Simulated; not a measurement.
`CCB(N)S` + H–F → `CCB(F)S` + NH₃  (ligand exchange at a B–N bond)

Computed with an electronic-structure code on PBE0-D4/def2-TZVP structures; ΔE is electronic, products minus reactants. CCSD(T)/CBS is the MP2 limit (def2-TZVPP, def2-QZVPP) plus CCSD(T) − MP2 in def2-TZVPP, frozen cores. This one scheme is used for every species. DFT in def2-TZVPP. B3LYP here is the variant with VWN-RPA as its local correlation; programs differ in this. One conformer a species, not always the lowest.

**Question.** Is it downhill or uphill in electronic energy at CCSD(T)/CBS, and by how much? (Best estimate.)

**Answer.** The program gave: Downhill: ΔE = -19.3 kJ/mol.

**Question.** What do these levels give: revPBE-D4, BLYP-D4, r2SCAN-D4, B3LYP-D4, ωB97M-V, PBE0, r2SCAN0, CAM-B3LYP, CCSD/def2-SVP, HF/def2-TZVPP, CCSD/def2-TZVPP, CCSD/CBS(def2)? (Best estimate.)

**Answer.** Computed: revPBE-D4 -18.6, BLYP-D4 -28.1, r2SCAN-D4 -28.7, B3LYP-D4 -26.8, ωB97M-V -25.9, PBE0 -24.6, r2SCAN0 -26.6, CAM-B3LYP -32.4, CCSD/def2-SVP -33.3, HF/def2-TZVPP -41.1, CCSD/def2-TZVPP -25.0, CCSD/CBS(def2) -21.1 kJ/mol.

Largest T1 diagnostic among the species: 0.012.

The D4 term adds +7.7 kJ/mol with B3LYP and +4.2 kJ/mol with PBE0; it sums over pairs of atoms, weighted by their polarisabilities, and B3LYP, whose exchange is more repulsive, gets the larger term. From r2SCAN to r2SCAN0 (25 % exact exchange), in def2-TZVPP and without D4, ΔE moves by +3.4 kJ/mol. In def2-TZVPP, CCSD(T) changes the Hartree–Fock value by +17.9 kJ/mol (the triples alone add +1.8 kJ/mol) and MP2 changes it by +23.7 kJ/mol.

Wall-clock times of runs on species here (2 to 13 atoms): BLYP-D4/def2-TZVPP single point (4 runs), 0.15 to 2.6 s each; CCSD(T)/def2-SVP single point (4 runs), 0.15 to 6.5 s each; wB97M-V/def2-TZVPP single point (4 runs), 0.55 to 13 s each; PBE0-D4/def2-TZVP vibrational analysis (4 runs), 1.2 s to 3.4 min each. They ran on 2 to 4 threads of various AMD EPYC and Arm Neoverse processors (where recorded). Some hosts were shared, so the times are rough. The program was a development build.
